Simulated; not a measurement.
F$_{3}$OW, doublet, geometry from GFN2-xTB (such geometries of metal compounds can be far from the true shape) (the multiplicity is a formal guess) (core potentials on W).

The input:
Input:
```yaml
crystal:
  periodic: [false, false, false]
  atoms:
    - {symbol: W, position_ang: [0.07932574, 0.06417349, 0.03898352]}
    - {symbol: O, position_ang: [1.20918955, 0.69106163, -1.03814659]}
    - {symbol: F, position_ang: [0.88348104, -1.49232423, 0.63907654]}
    - {symbol: F, position_ang: [-1.40682802, -1.04599083, -0.16772679]}
    - {symbol: F, position_ang: [-1.20372208, 1.39638939, 0.13091607]}
basis:
  gaussian:
    orbitals: def2-TZVP
hamiltonian:
  xc: cam_b3lyp
magnetization: {spin_polarized: true, initial_magnetization: 1}
```

Problem. What does this run give for the total energy, <S^2>, number of basis functions?

Solution. 
```json
{
 "total_energy": "-442.053841 Ha",
 "<S^2>": "0.752",
 "number_of_basis_functions": "164"
}
```
